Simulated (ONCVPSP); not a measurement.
**Building the ONCV potential for zinc (PBEsol, scalar-relativistic).**

The input file (ONCVPSP 4.0.1):

```
# ATOM AND REFERENCE CONFIGURATION
# atsym  z   nc   nv     iexc    psfile
  Zn 30.00    5    1  -116133      upf
#
#   n    l    f
    1    0    2.00
    2    0    2.00
    2    1    6.00
    3    0    2.00
    3    1    6.00
    3    2   10.00
#
# PSEUDOPOTENTIAL AND OPTIMIZATION
# lmax
    3
#
#   l,   rc,      ep,       ncon, nbas, qcut
    0    1.25    0.43    4    7    6.60
    1    1.20    0.29    4    7    8.00
    2    1.35    0.00    3    7   11.80
    3    1.20    0.29    3    8   10.10
#
# LOCAL POTENTIAL
# lloc, lpopt,  rc(5),   dvloc0
    4    5    1.20    0.00
#
# VANDERBILT-KLEINMAN-BYLANDER PROJECTORs
# l, nproj, debl
    0    2    1.60
    1    2    1.30
    2    2    1.70
    3    1    2.80
#
# MODEL CORE CHARGE
# icmod, fcfact, rcfact
    3    1.75    1.60
#
# LOG DERIVATIVE ANALYSIS
# epsh1, epsh2, depsh
   -3.00    5.00    0.02
#
# OUTPUT GRID
# rlmax, drl
    6.00    0.01
#
# TEST CONFIGURATIONS
# ncnf
    4
# nvcnf
#   n    l    f
    2
    3    2   10.00
    4    0    2.00
#
    2
    3    2   10.00
    4    0    1.00
#
    1
    3    2    9.00
#
    2
    3    2   10.00
    4    1    1.00
#
```

Command:

```bash
oncvpsp.x < Zn.dat > Zn.out
```

The program printed (shortened: citation, most of the input echo, consistency checks and plot data are left out):

```
ONCVPSP  (Optimized Norm-Conservinng Vanderbilt PSeudopotential)
scalar-relativistic version 4.0.1

#   n    l    f        energy (Ha)
    1    0    2.00    -3.5052298E+02
    2    0    2.00    -4.3280589E+01
    2    1    6.00    -3.7629681E+01
    3    0    2.00    -5.5035071E+00
    3    1    6.00    -3.8262729E+00
    3    2   10.00    -1.1331904E+00

Reference configufation results
  iterations    25
  all-electron total energy (Ha)   -1.79356270D+03

Begin loop to  construct optimized pseudo wave functions
and semi-local pseudopoentials for all angular momenta

   Wellstate for l =  0  n =  5
     eigenvalue =   0.4300
     asymptotic potential =   0.9300
     half-point radius =  2.7650

   Wellstate for l =  0  n =  6
     eigenvalue =   2.0300
     asymptotic potential =   2.5300
     half-point radius =  3.0975

Calculating optimized projector #   1

 for l=   0

    Fraction of norm inside rc  0.045534
    Optimizing pswf for qcut=   6.61 a_B^-1,  ecut=  21.88 Ha

optimize: ERROR ps0norm > uunorm, code will stop
```

The run stopped because the continuity conditions at rc already need more norm inside rc than the all-electron wave has, so norm conservation cannot be met.

The run took about 0.29 s on one core of a shared server CPU.
